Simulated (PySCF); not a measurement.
Geometry (Å), X unknown:
| atom | x | y | z |
| --- | --- | --- | --- |
| X1 | 0.01 | 0.00 | -0.12 |
| C2 | -0.02 | -0.02 | 1.98 |
| N3 | -0.04 | -0.03 | 3.14 |
| C4 | 0.02 | 0.02 | -2.10 |
| O5 | 0.03 | 0.03 | -3.24 |
| C6 | 2.00 | 0.00 | 0.01 |
| O7 | 3.13 | -0.01 | 0.12 |
| C8 | -1.99 | -0.01 | -0.03 |
| O9 | -3.12 | -0.01 | 0.06 |
| C10 | 0.00 | 1.99 | 0.01 |
| O11 | 0.00 | 3.12 | 0.13 |
| C12 | 0.01 | -2.00 | -0.02 |
| O13 | 0.01 | -3.13 | 0.08 |

Total charge 0, multiplicity 1, PBE0-D3(BJ)/def2-SVP geometry.

GIAO shieldings of the other atoms, PBE0, x2c-TZVPall-2c with free s on X and pcSseg-1 elsewhere, two-component X2C with screened spin–orbit coupling, gas phase (PySCF).

```csv
atoms,spin-free (ppm),with spin–orbit (ppm)
O5,-86.4,-85.6
O7/O9/O11/O13,-92.2,-91.1
N3,-119.7,-118.9
C2,59.9,69.3
C4,-28.3,-20.1
C6/C8/C10/C12,-28.0,-19.8
```

The difference holds spin–orbit coupling.

**Question.** What is X, and roughly what is its own shielding with spin–orbit coupling?

**Answer.** X is technetium (Tc); σ = 1202 ppm at X1. The compound is Tc(CN)(CO)5, C6NO5Tc.

Run times: of two timed runs behind this (inputs of 13 atoms), the shorter took 3 min of wall time and the longer 9.5 min, on one thread of Intel Xeon Platinum 8488C. The hosts were shared with other jobs.
